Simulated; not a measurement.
Problem. All-electron atom: Hs IV in [Rn] 5f14 6d3.5 7s1.5 (fractional occupations, a model configuration). All-electron calculation, Dirac Kohn-Sham, PBE, spin-unpolarised, spherical densities, point nucleus; open shells are shared between the two j in proportion to 2j + 1. Program: a radial shooting solver on a logarithmic mesh with Libxc functionals. Some entries of the table are withheld. Estimate them.

orbital  occ.  eigenvalue (Ry)  <r^2> (bohr^2)
1s1/2       2        -12827.71       0.0001581
2s1/2       2        -2562.504        0.002267
2p1/2       2              (1)             (2)
2p3/2       4              (3)             (4)
3s1/2       2        -680.3954         0.01492
3p1/2       2        -643.5093             (5)
3p3/2       4        -487.1690             (6)
3d3/2       4        -434.2727         0.01409
3d5/2       6        -406.4831         0.01562
4s1/2       2        -191.5568         0.06739
4p1/2       2        -174.3672             (7)
4p3/2       4        -130.4926             (8)
4d3/2       4        -105.0626         0.08660
4d5/2       6        -97.74494         0.09371
4f5/2       6              (9)         0.08152
4f7/2       8             (10)         0.08468
5s1/2       2        -49.28447          0.2653
5p1/2       2        -41.91405          0.2787
5p3/2       4        -29.76023          0.3810
5d3/2       4        -19.40105          0.4397
5d5/2       6        -17.65643          0.4777
6s1/2       2        -10.11063           1.164
6p1/2       2         -7.64934           1.369
5f5/2       6         -5.71201          0.7342
5f7/2       8         -5.38120          0.7728
6p3/2       4         -5.35216           2.012
6d3/2     1.4             (11)           3.454
7s1/2     1.5         -2.49825           6.195
6d5/2     2.1             (12)           3.842

Solution. 
(1) 2p1/2 eigenvalue (Ry): -2479.503
(2) 2p1/2 <r^2> (bohr^2): 0.001494
(3) 2p3/2 eigenvalue (Ry): -1827.787
(4) 2p3/2 <r^2> (bohr^2): 0.002648
(5) 3p1/2 <r^2> (bohr^2): 0.01317
(6) 3p3/2 <r^2> (bohr^2): 0.01917
(7) 4p1/2 <r^2> (bohr^2): 0.06600
(8) 4p3/2 <r^2> (bohr^2): 0.09056
(9) 4f5/2 eigenvalue (Ry): -64.29418
(10) 4f7/2 eigenvalue (Ry): -62.17582
(11) 6d3/2 eigenvalue (Ry): -2.66195
(12) 6d5/2 eigenvalue (Ry): -2.47463

The run behind this needed 0.22 s of wall time on one thread (processor not recorded).
